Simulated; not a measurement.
Input (B3LYP-D3(BJ)/def2-TZVP):

Input:
```yaml
crystal:
  periodic: [false, false, false]
  atoms:
    - {symbol: Si, position_ang: [0.07359961, -0.04471774, -1.08697462]}
    - {symbol: Br, position_ang: [-0.03302217, 0.05093502, 1.04915164]}
basis:
  gaussian:
    orbitals: def2-TZVP
hamiltonian:
  xc: b3lyp
  dispersion: d3bj
total_charge: 1
relax: {f_tol: 0.002, max_steps: 150}
```

End of the output:

```
mean field -77917.19782614 eV, -2863.4042059369 hartree, gradient 1.3e-5 eV, S^2 0.000000; 0 other end points of the search recorded, 0 dependent functions left out
the calculation of the forces begins
reference -77917.19800508 eV, -2863.4042125129 hartree; 24, 24 occupied and 61, 61 virtual orbitals, 674 factors
relax step   2: F+E_penalty+E_count = -77917.28601575 eV  Δ(F+E_penalty+E_count) = -3.352e-3 eV  max|allowed force component| = 1.900e-3 eV/Å  Δτ_max = 0.0093 Å  (31 SCF iters, accepted)
integrals: 0.02 GiB planned
674 factors; their error is unknown
mean field: 0.22 GiB planned
mean field evaluation 32: about -77913.6353 eV, gradient 3.2e1 eV
mean field -77917.19782614 eV, -2863.4042059369 hartree, gradient 1.3e-5 eV, S^2 0.000000; 1 other end points of the search recorded, 0 dependent functions left out
the calculation of the forces begins
reference -77917.19800508 eV, -2863.4042125129 hartree; 24, 24 occupied and 61, 61 virtual orbitals, 674 factors
Total energy: -77917.28619469 eV, -2863.4074534213 hartree
Atom 0 at     0.073138    -0.044304    -1.077733 Å, force     0.000095    -0.000085    -0.001900 eV/Å
Atom 1 at    -0.032561     0.050521     1.039910 Å, force    -0.000095     0.000085     0.001900 eV/Å
Dipole moment:     0.046820    -0.042003    -0.938020 e Å
```
